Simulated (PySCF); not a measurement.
CF$_{3}$, doublet, at a GFN2-xTB geometry; DF-MP2/def2-SVP (PySCF).

A correct input:

PySCF was given this input:
```python
from pyscf import gto, scf, mp

mol = gto.Mole()
mol.atom = '''
    C     0.00552219   -0.00298219    0.30912126
    F    -0.01695572    1.26531231   -0.05621217
    F     1.10173441   -0.61785050   -0.09436407
    F    -1.08846015   -0.64547368   -0.05550460
'''
mol.basis = 'def2-svp'
mol.spin = 1
mol.verbose = 3
mol.build()

mf = scf.UHF(mol)
mf = mf.density_fit(auxbasis='def2-universal-jkfit')
mf.kernel()

pt = mp.MP2(mf, frozen=4)
pt.kernel()
print('E(MP2) = %.10f' % pt.e_tot)
```

It converges to -336.51596 Eh.

Edit:
```diff
 pt.kernel()
-print('E(MP2) = %.10f' % pt.e_tot)
+print('E(MP2) = %.10f' % pt.e_corr)
```

Predict the outcome of the edited job.

pt.e_corr was printed as the total energy. The run ends without an error and prints the correlation energy, -0.65640 Eh, under the name of the total, which is -336.51596 Eh.

Edit:
```diff
-pt = mp.MP2(mf, frozen=4)
-pt.kernel()
+pt = mp.MP2(mf)
+pt.kernel(4)
 print('E(MP2) = %.10f' % pt.e_tot)
```

Predict the outcome of the edited job.

The core count was passed to kernel() in place of the constructor. The run ends without an error, but with the wrong result: -336.52464 Eh against -336.51596 Eh for the correct input (-5.45 kcal/mol). Signs: MP2 correlation energy -0.6651 Eh in place of -0.6564 Eh.

Edit:
```diff
-pt = mp.MP2(mf, frozen=4)
+pt = mp.MP2(mf)
 pt.kernel()
+pt.frozen = 4
 print('E(MP2) = %.10f' % pt.e_tot)
```

What does the program do after this edit?

frozen was set behind kernel(). The run ends without an error, but with the wrong result: -336.52464 Eh against -336.51596 Eh for the correct input (-5.45 kcal/mol). Signs: MP2 correlation energy -0.6651 Eh in place of -0.6564 Eh.
